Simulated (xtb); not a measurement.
Cl4Hf, charge -1, doublet, at a GFN2-xTB geometry (such geometries of metal compounds can be far from the true shape) (the multiplicity is a formal guess), atoms displaced at random by about 0.06 Å a coordinate; GFN2-xTB run with xtb 6.7.1.

This input is right and runs as meant.

Input for xtb:
```
$ xtb mol.xyz --gfn 2 --chrg -1 --uhf 1 --ohess --json

# file mol.xyz
5

Hf    -0.05438368     0.01601427    -0.00338187
Cl     1.84857060    -0.63065132    -1.35473291
Cl     0.68335993     0.59703846     2.05569130
Cl    -1.02668948     1.87828536    -0.83275117
Cl    -1.37486922    -1.71535340     0.05724113
```

It converges to -20.15809 Eh.

Edit:
```diff
-$ xtb mol.xyz --gfn 2 --chrg -1 --uhf 1 --ohess --json
+$ xtb mol.xyz --gfn 2 --chrg -1 --uhf 1 --ohess --solvent --json
```

**Question.** What happens when this is run?

**Answer.** An option is misspelt. The program ignores the option; the run is otherwise unchanged.

Edit:
```diff
-$ xtb mol.xyz --gfn 2 --chrg -1 --uhf 1 --ohess --json
+$ xtb mol.xyz --gfn 3 --chrg -1 --uhf 1 --ohess --json
```

**Question.** Predict the outcome of the edited job.

**Answer.** --gfn 3 names no method. The program accepts it and gives the same energy as the correct input, -20.15809 Eh, so here the slip does no harm.

Edit:
```diff
-$ xtb mol.xyz --gfn 2 --chrg -1 --uhf 1 --ohess --json
+$ xtb mol.xyz --gfn 2 --chrg -1 --uhf 1 --ohess --alpb mehtanol --json
```

**Question.** Predict the outcome of the edited job.

**Answer.** The solvent name is misspelt. The program stops before any SCF cycle: `-1- solv_model_loadInternalParam: solvent: 'mehtanol' is not parametrized`.
